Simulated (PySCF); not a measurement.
**How the electrostatic solvation energy scales with the dielectric constant**

System: C₃H₇Si, charge +1, singlet, at a GFN2-xTB geometry (a state made from the parent by changing its charge). Level: HF/6-31G* run with PySCF. Sums are taken with unrounded values, so a last digit can differ.

IEF-PCM at a fixed geometry gives E(solvent) - E(gas) = -57.64 kcal/mol in water (ε = 78.3553). Other solvents: methanol (ε = 32.613), toluene (ε = 2.3741).

Problem. Estimate the other solvents by scaling with f(ε) = 1 - 1/ε (Born, for a charge).

Solution. f = 0.9872 for water; each estimate is -57.64 × f(ε)/0.9872.
| solvent | f(ε) | estimate (kcal/mol) | IEF-PCM run (kcal/mol) |
|---|---|---|---|
| methanol | 0.9693 | -56.60 | -56.57 |
| toluene | 0.5788 | -33.79 | -33.51 |
A sphere with this energy has the Born radius q²f/(2|ΔE|) = 2.84 Å. Cavity and dispersion terms are in neither column.
